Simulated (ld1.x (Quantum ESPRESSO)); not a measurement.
## protactinium (Pa): RRKJ pseudisation with PBE, scalar-relativistic reference atom.

ld1.x (Quantum ESPRESSO) 7.5 was run on this input:

```
&input
   title='Pa', zed=91., rel=1, dft='PBE', iswitch=3,
   config='[Rn] 5f2 6d1 7s1.5 7p0.5',
   nld=4, rlderiv=3.30, eminld=-5.0, emaxld=5.0, deld=0.02
 /
 &inputp
   pseudotype=2, tm=.false., lloc=2,
   nlcc=.true., new_core_ps=.true., rcore=1.40,
   file_pseudopw='Pa.UPF', file_wfcaegen='ae.wfc', file_wfcncgen='nc.wfc', file_beta='beta', file_chi='chi'
 /
4
6S  1  0   2.00   0.00  1.55  1.55  0.0
6P  2  1   6.00   0.00  3.05  3.05  0.0
5F  4  3   2.00   0.00  1.45  1.45  0.0
6D  3  2   1.00   0.00  2.80  2.80  0.0
 &test
   configts(1)='5f2 6s2 6p6 6d1 7s1.5 7p0.5'
 /
```

Command:

```bash
ld1.x < Pa.in > Pa.out
```

Resulting log (shortened: banner, matrices, multipoles, cross overlaps and the repeated all-electron block are left out):

```
[... start of the log left out ...]
     s(3D/3D) =  1.000000  <r> =   0.1403  <r2> =    0.0230  r(max) =   0.1152
     s(5S/5S) =  1.000000  <r> =   0.6818  <r2> =    0.5194  r(max) =   0.6467
     s(5P/5P) =  1.000000  <r> =   0.7680  <r2> =    0.6617  r(max) =   0.7147
     s(4D/4D) =  1.000000  <r> =   0.3642  <r2> =    0.1526  r(max) =   0.3334
     s(6S/6S) =  1.000000  <r> =   1.5090  <r2> =    2.5428  r(max) =   1.3863
     s(5D/5D) =  1.000000  <r> =   0.9067  <r2> =    0.9337  r(max) =   0.8201
     s(4F/4F) =  1.000000  <r> =   0.3622  <r2> =    0.1539  r(max) =   0.2906
     s(6P/6P) =  1.000000  <r> =   1.8616  <r2> =    3.9004  r(max) =   1.6514
     s(5F/5F) =  1.000000  <r> =   1.6024  <r2> =    3.2979  r(max) =   1.1070
     s(6D/6D) =  1.000000  <r> =   3.2626  <r2> =   12.7074  r(max) =   2.4330
     s(7S/7S) =  1.000000  <r> =   4.0920  <r2> =   18.9103  r(max) =   3.5400
     s(7P/7P) =  1.000000  <r> =   6.0315  <r2> =   41.6865  r(max) =   4.9612

     ------------------------ End of All-electron run ------------------------

     --------------------- Generating NC pseudopotential ---------------------

      Generating local pot.: lloc=2, matching radius rcloc =   2.8000

      Computing core charge for nlcc:

       r > 1.40 : true rho core
      Core charge pseudized with two Bessel functions
      Integrated core pseudo-charge :  20.07
     Message from routine compute phi:
     negative determinant

      ld=  -0.504913 f2ae  1.976986 faenor  0.561836
           0        1292        1291   100.90106612750247

 %%%%%%%%%%%%%%%%%%%%%%%%%%%%%%%%%%%%%%%%%%%%%%%%%%%%%%%%%%%%%%%%%%%%%%%%%%%%%%
     Error in routine compute_chi (1):
     n is too large
 %%%%%%%%%%%%%%%%%%%%%%%%%%%%%%%%%%%%%%%%%%%%%%%%%%%%%%%%%%%%%%%%%%%%%%%%%%%%%%

     stopping ...
```

The run stopped because the Bessel-function wave could not be built (negative determinant in compute_phi), and the routine for χ then failed on it.

The run took about 0.22 s on one core of a shared server CPU.
